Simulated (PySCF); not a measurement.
Level of theory: delta-SCF UKS SCAN, pcX-2 on the ionised atom, pcseg-1 elsewhere, spin-free X2C (PySCF 2.14.0). Geometries: PBE0-D3(BJ)/def2-SVP; isolated species, one conformer each. Values against the vacuum level.

**Question.** Order these sites by rising C 1s binding energy.
A. Carbon in `C[SiH2]B(O)O`
B. Carbon in `C[O][Ga-]([O]C)([O]C)[O]C`
C. C4 in `[F:1]/[CH:2]=[CH:3]/[CH2:4][AlH2:5]`
D. Carbon in `Cl[C](Cl)(Cl)[GeH3]`
E. C2 in `[CH3:1]/[CH:2]=[CH:3]/[F:4]`

**Answer.** B (287.72 eV), A (289.90 eV), C (290.19 eV), E (290.72 eV), D (294.74 eV).

From the lowest up, the atoms are bonded to: O and 3 H in a species of charge -1 (287.72); 3 H and Si (289.90); C, 2 H and Al (290.19); C (double bond), C and H (290.72); 3 Cl and Ge (294.74).

**Question.** Order these sites by rising O 1s binding energy.
A. Oxygen in `C[O][Ga-]([O]C)([O]C)[O]C`
B. Oxygen in `C[SiH2]B(O)O`
C. Oxygen in `O[SiH]1N[SiH2]N1`

**Answer.** A (532.23 eV), C (538.41 eV), B (539.30 eV).

From the lowest up, the atoms are bonded to: C and Ga in a species of charge -1 (532.23); H and Si (538.41); H and B (539.30).

The basis sets have no added diffuse functions, a weakness for anions.

Run times: 6 timed runs behind this (inputs of 8 to 21 atoms) needed 14 to 42 s of wall time each (median 34 s), on one thread (processor not recorded).
